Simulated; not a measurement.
# Competing steps

Reactants: CH₄BClO ([CH3][O][BH][Cl]) (brackets give SMILES or just the links). Saddle points were found for several chosen steps; others may exist. Gas-phase electronic energies, without zero-point energy, by CCSD(T) at an estimated basis limit (MP2 extrapolated from triple and quadruple zeta, plus CCSD(T) − MP2 in triple zeta); the program, def2-TZVPP and QZVPP, frozen cores, on PBE0-D4/def2-TZVP structures. Extrapolation: Hartree–Fock as exp(−7.88 √X), correlation as X^−2.97. No counterpoise correction.

Question: Rank the steps by the energy of their saddle points, lowest first, and give each saddle's height above the lowest. (Judge from chemistry; the value comes from the calculation.)
A. ring closure by C–H transfer, to CH₃BO ([BH]1[CH2][O]1) + HCl (breaks or loosens B–Cl, C–H; forms B–C, Cl–H)
B. ring closure by C–H transfer, to CH₂BClO ([Cl][B]1[CH2][O]1) + H₂ (breaks or loosens B–H, C–H; forms B–C, H–H)

Answer: Computed: B (0.000 eV), A (0.255 eV). Heights count from the lowest.

The lowest of these saddles lies at 3.080 eV relative to the reactant.

Question: Does the lowest of these saddles lead to the lowest end structure (the products still in contact)? (Judge from chemistry; the calculation decides.)

Answer: By the calculation: Yes. Relative to the reactant, the ends lie at 2.022 (CH₂BClO ([Cl][B]1[CH2][O]1) + H₂); 2.541 (CH₃BO ([BH]1[CH2][O]1) + HCl) eV.

T1 diagnostic: at most 0.014.

For scale, one of the runs: CCSD(T)/def2-TZVPP, 191 basis functions, launched by `dft run in.yaml --threads 2 --pin off --events-out ev --progress --plain --max-ram 4352MiB`. The run took 68 s on 2 CPU threads of an Arm Neoverse V1 (shared host), with 2.1 GiB of host memory at its peak.
